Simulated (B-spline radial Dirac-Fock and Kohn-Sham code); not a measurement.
## X-ray scattering factor of Tc³³⁺

System: the Tc³³⁺ ion in the configuration [He] 2s2 2p6.

These are calculated numbers from a radial atomic solver; the model is Dirac-Fock densities. f₀ is the Fourier transform of the spherical electron density, S the Waller-Hartree incoherent function, and s = sin θ/λ. The electron scattering factor follows from the Mott-Bethe formula f_e = 0.023934 Å⁻¹·(Z − f₀)/s².

```
s (Å⁻¹)      f₀      S  f_e (Å)
      0  10.000  0.000        –
   0.05   9.997  0.004  315.959
   0.06   9.995  0.005  219.425
   0.08   9.992  0.009  123.440
    0.1   9.987  0.015   79.012
   0.12   9.982  0.021   54.879
   0.14   9.975  0.029   40.327
   0.18   9.959  0.047   24.407
   0.22   9.939  0.070   16.349
   0.27   9.909  0.105   10.864
   0.33   9.864  0.157    7.283
   0.41   9.791  0.241    4.728
    0.5   9.691  0.355    3.189
   0.62   9.531  0.537    2.084
   0.76   9.306  0.791    1.396
   0.94   8.965  1.171    0.922
   1.16   8.482  1.700    0.614
   1.42   7.843  2.382    0.417
   1.75   6.975  3.278    0.282
   2.16   5.892  4.346    0.190
   2.66   4.686  5.475    0.130
   3.27   3.499  6.532    0.088
   4.03   2.485  7.421    0.060
```

f₀ starts at the number of electrons, 10, and has fallen to half at s ≈ 2.53 Å⁻¹. The sum of ⟨r²⟩ over the electrons is 0.1711 bohr². For an ion f_e diverges as s goes to zero, because of the net charge.
